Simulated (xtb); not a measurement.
Cl₂Cu (SMILES [Cl][Cu][Cl]), doublet, geometry from GFN2-xTB (such geometries of metal compounds can be far from the true shape).

Input for xtb:
```
$ xtb mol.xyz --gfn 2 --uhf 1 --json

# file mol.xyz
3

Cu     0.00000000     0.00000000     0.00000000
Cl    -0.00000000    -0.00000000    -2.03485924
Cl     0.00000000     0.00000000     2.03485924
```

Problem. What dipole moment does GFN2-xTB (xtb) give?

Solution. 0.00 D

Problem. Predict the partial charges in atom order from GFN2-xTB.

Solution. Cu1 0.48, Cl2 -0.24, Cl3 -0.24

Problem. Predict the total energy from GFN2-xTB.

Solution. -13.0149 Eh
